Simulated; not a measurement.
The numbers below are computed, except where a source is named.
Valence configurations of the rutherfordium ion Rf3+ (all share [Rn]). Level of theory: scalar-relativistic Kohn-Sham, BLYP, spin-polarised, spherical densities, point nucleus; open shells are filled with parallel spins first (spin-orbit coupling, left out, can overturn this in heavy ions) (a radial shooting solver on a logarithmic mesh with Libxc functionals). Energies are relative to 5f14 7s1; eigenvalues in eV for spin up.

valence,E (eV),moment (Bohr magnetons),e(5f),e(6d),e(7p),e(7s)
5f14 7s1,0.000,1,-45.642,-,-,-28.564
5f13.5 7s1 7p0.5,13.829,2,-50.555,-,-20.869,-30.194
5f13 6d1 7s1,20.154,3,-51.667,-29.112,-,-29.777
5f13 6d2,20.951,3,-49.625,-27.825,-,-
5f14 6d1,1.587,1,-43.720,-25.871,-,-
5f12 7s1 7p2,65.791,5,-65.583,-,-24.033,-34.710
5f13 7s2,20.406,1,-53.762,-,-,-30.171
5f14 7s0.5 7p0.5,4.456,1,-46.544,-,-20.162,-29.074
5f14 7p1,8.909,1,-47.435,-,-20.646,-
5f13 7s1 7p1,29.367,3,-55.518,-,-21.986,-31.751

NIST lists [Rn] 5f14 7s1 as the ground configuration; this level of theory agrees among the configurations tried. The energies are those of spherical high-spin densities, not of single terms.

Timing: 10 timed runs behind this needed 0.43 to 0.46 s of wall time each (median 0.44 s), on one thread (processor not recorded).
